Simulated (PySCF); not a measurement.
Level of theory: PBE0/pcSseg-1 in PySCF (dipole) on a GFN2-xTB geometry, gas phase. Rigid rotors, one computed conformer each.

Species:
1. `[CH2:1]=[CH:2][SiH2:3][C@@:4]([CH3:5])([Cl:6])[CH2:7][SiH3:8]` with C1–C2–Si3–C4 -114°, C2–Si3–C4–C5 179°, Si3–C4–C7–Si8 67°
2. `[CH3:1][C:2](=[S:3])[C@@H:4]([CH3:5])[CH2:6][SiH:7]([F:8])[F:9]` with C1–C2–C4–C5 -69°, C2–C4–C6–Si7 58°, C4–C6–Si7–F8 -85°
3. `F[C@@H]1C[C@]12CO[C@H]2F`
4. `[CH3:1][CH2:2]/[CH:3]=[CH:4]\[Si@@H:5]([OH:6])[S:7][CH3:8]` with C1–C2–C3–C4 102°, C3–C4–Si5–O6 -58°, C4–Si5–O6–H 149°, C4–Si5–S7–C8 52°
5. `[CH3:1][C@@H:2]1[SiH2:3][CH2:4][CH2:5][Si@@H:6]1[CH2:7][Cl:8]` with C5–Si6–C7–Cl8 63°, C1–C2–Si3–C4 -147°, C2–Si3–C4–C5 39°, Si3–C4–C5–Si6 -42°, C4–C5–Si6–C7 145°

Rotational constants (MHz) and dipole components (D):

```
set     A      B      C    μa    μb    μc
  P  1630  724.6  613.5  0.79  3.01  0.50
  Q  1082   1060  685.4  1.24  1.00  0.39
  R  2015  693.9  560.3  1.72  0.88  0.03
  S  3900   1534   1274  1.48  0.77  0.13
  T  1876  908.8  810.8  0.29  1.00  0.39
```

Question: Match each set to its species.

Answer: P = 2, Q = 1, R = 5, S = 3, T = 4.

- 1 (set Q): mass 164.0 u, 8 heavy atoms, longest extent 7.1 Å, C1, asymmetric top, Ia, Ib, Ic = 466.9, 476.9, 737.4 u·Å².
- 2 (set P): mass 168.0 u, 9 heavy atoms, longest extent 6.3 Å, C1, asymmetric top, Ia, Ib, Ic = 310.1, 697.5, 823.7 u·Å².
- 3 (set S): mass 120.0 u, 8 heavy atoms, longest extent 4.8 Å, C1, asymmetric top, Ia, Ib, Ic = 129.6, 329.4, 396.8 u·Å².
- 4 (set T): mass 148.0 u, 8 heavy atoms, longest extent 7.3 Å, C1, asymmetric top, Ia, Ib, Ic = 269.4, 556.1, 623.3 u·Å².
- 5 (set R): mass 164.0 u, 8 heavy atoms, longest extent 7.1 Å, C1, asymmetric top, Ia, Ib, Ic = 250.8, 728.3, 902.0 u·Å².

Each constant is 505379 MHz·u·Å² over a principal moment. Point groups hold within 0.08 Å; constants that symmetry makes equal can differ a little in the computed geometry, and forbidden dipole components can keep a residue. No structure here is proved a minimum.

Cost: 5 timed runs behind this (PBE0/pcSseg-1 NMR shielding; inputs of 14 to 21 atoms) needed 49 s to 1.9 min of wall time each (median 76 s), on one thread of various Arm Neoverse and Intel Xeon processors (where recorded). Some hosts were shared with other jobs, which can slow a run.
